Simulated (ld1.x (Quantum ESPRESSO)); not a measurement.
Varying the TM potential for Th (Z = 90)

Base potential:

Th, norm-conserving Troullier–Martins (Kleinman–Bylander form), made with ld1.x (Quantum ESPRESSO) 7.5 (PBEsol, scalar-relativistic). Core [Rn], reference 5f0 6d3 7s1 7p0. Waves: 7s (bound): rc 3.25 bohr; 7p (bound, empty): rc 3.85 bohr; 5f (bound, empty): rc 1.50 bohr; 6d (bound): rc 2.50 bohr. Local part: the d channel. Core correction: Bessel-smoothed model core, default radius (core density twice the valence density).

All-electron outer shells of the reference configuration (PBEsol, scalar-relativistic, ld1.x):

| shell | level (eV) | outermost node (bohr) | outermost maximum (bohr) |
| --- | --- | --- | --- |
| 6s | -44.92 | 0.81 | 1.42 |
| 6p | -22.42 | 0.93 | 1.67 |
| 7s | -4.06 | 1.82 | 3.58 |
| 5f | -2.87 | 0.46 | 1.15 |
| 6d | -2.53 | 1.13 | 2.46 |
| 7p | -1.06 | 2.29 | 5.02 |

Cutoffs, loose and tight: the cutoffs (Ry, on a coarse ladder) from which the occupation-weighted sum of valence levels, in a spherical-Bessel basis at the reference potential, stays within 10 and 1 mRy of its value at 400 Ry. They do not see the model core or the augmentation charge, which bear on the density cutoff. Test errors are all-electron minus pseudo excitation energies from the reference, over the configurations 5f0 6d2 7s2 7p0; 5f0 6d2 7s1 7p0; 5f0 6d2 7s0 7p0; 5f0 6d2 7s1 7p1; 5f0 6d2.5 7s1.5 7p0; 5f1 6d2 7s0 7p0; 5f1 6d1 7s1 7p0. A dash means not determined; rows that change the core or the reference have their own tests. The largest error is taken over the tests solved by every variant that gives reliable tests at all: 5f0 6d2 7s0 7p0; 5f0 6d2 7s1 7p1; 5f0 6d2.5 7s1.5 7p0; 5f1 6d2 7s0 7p0.

For the base: The cutoffs count occupied waves only; the empty 5f level needs 90 Ry at the loose tolerance.

A true bound ghost makes a file unfit for plane-wave use even where its test errors are small: the radial tests pick states by their node count and pass the ghost by. Where a test does run into it, the solver fails or the error is huge.

```tsv
change	outcome	cutoff, loose	cutoff, tight	bound ghosts	largest test error (meV)
base	generated	8 Ry	18 Ry	s	-531
wave 5f (bound): rc 1.50 bohr becomes 5f (bound): rc 0.96 bohr	generated	8 Ry	18 Ry	s	-549
wave 5f (bound): rc 1.50 bohr becomes 5f (bound): rc 1.22 bohr	generated	8 Ry	18 Ry	s	-539
wave 5f (bound): rc 1.50 bohr becomes 5f (bound): rc 1.54 bohr	generated	8 Ry	18 Ry	s	-529
wave 5f (bound): rc 1.50 bohr becomes 5f (bound): rc 1.78 bohr	generated	8 Ry	18 Ry	s	-510
wave 5f (bound): rc 1.50 bohr becomes 5f (bound): rc 1.90 bohr	generated	8 Ry	18 Ry	s	-493
wave 5f (bound): rc 1.50 bohr becomes 5f (bound): rc 2.16 bohr	generated	8 Ry	18 Ry	s	-445
```

Reading the sweep of the f radius (base included, trends over the rows without a ghost): Bound ghosts are found at 0.96, 1.22, 1.5, 1.54, 1.78, 1.9, 2.16 bohr. Every judged row has one, so this setting neither creates nor removes them.

Run times: 7 timed runs behind this needed 2.1 s of wall time each, on one thread (processor not recorded).
